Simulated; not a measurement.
Reactions of CH₆BFGe (`C[B](F)[GeH3]`).

Isolated molecules relaxed with PBE0-D4/def2-TZVP; ΔE leaves out vibrations. CBS: MP2 limit from def2 TZ/QZ plus the TZ coupled-cluster correction, frozen cores. This one scheme is used for every species. DFT in def2-TZVPP. Elements past krypton have def2 core potentials. For Ge, I outer-core shells are correlated without core-valence functions, which leaves a few kJ/mol of doubt a bond. Scalar relativity is left out up to krypton. One conformer a species, not always the lowest.

```csv
reaction,MP2/CBS(def2) (eV),ωB97M-V (eV),B2PLYP (eV),CCSD(T)/CBS(def2) (eV)
`C[B](F)[GeH3]` + `CC(=O)O` → `CB(F)OC(C)=O` + GeH₄,-1.31,-1.34,-1.33,-1.30
`C[B](F)[GeH3]` + `OCB(F)S` → `FB(S)[CH2][GeH3]` + `CB(O)F`,-2.95,-2.79,-2.81,-2.81
`C[B](F)[GeH3]` + `OB(O)O` → `OB(O)[O][GeH3]` + `CBF`,-0.46,-0.44,-0.49,-0.42
`C[B](F)[GeH3]` + `[SiH3]OC1CO1` → `CB(F)[SiH3]` + `[GeH3][O]C1CO1`,0.92,0.87,0.83,0.88
`C[B](F)[GeH3]` + CH₄ → `C[B](C)[GeH3]` + H–F,1.39,1.53,1.59,1.43
`C[B](F)[GeH3]` + `[SiH3]N[SiH3]` → `[SiH3][N]([SiH3])[GeH3]` + `CBF`,-0.37,-0.26,-0.26,-0.29
`C[B](F)[GeH3]` → `B[CH](F)[GeH3]`,2.62,2.53,2.58,2.59
`C[B](F)[GeH3]` + HI → `CB(F)I` + GeH₄,-0.97,-0.85,-0.87,-0.86
`C[B](F)[GeH3]` + `CCO` → `CCOB(C)F` + GeH₄,-1.73,-1.76,-1.77,-1.71
`C[B](F)[GeH3]` + `[SiH3][GeH2][SiH2][GeH2][SiH3]` → `[SiH3][GeH2][SiH2][GeH2][GeH3]` + `CB(F)[SiH3]`,-0.01,-0.02,-0.04,-0.01
```

Largest T1 diagnostic: 0.015, for `CC(=O)O`.

Wall times of runs on species here (2 to 17 atoms): PBE0-D4/def2-TZVPP single point (25 runs), 0.15 to 7 s each on 2 to 4 threads, plus one NVIDIA H100 GPU for 4 of the runs; PBE0-D4/def2-TZVP vibrational analysis (16 runs), 1.2 s to 4 min each on 2 to 4 threads. They ran on various AMD EPYC and Arm Neoverse processors (where recorded). Some hosts and some GPUs were shared, and the program was a development build.
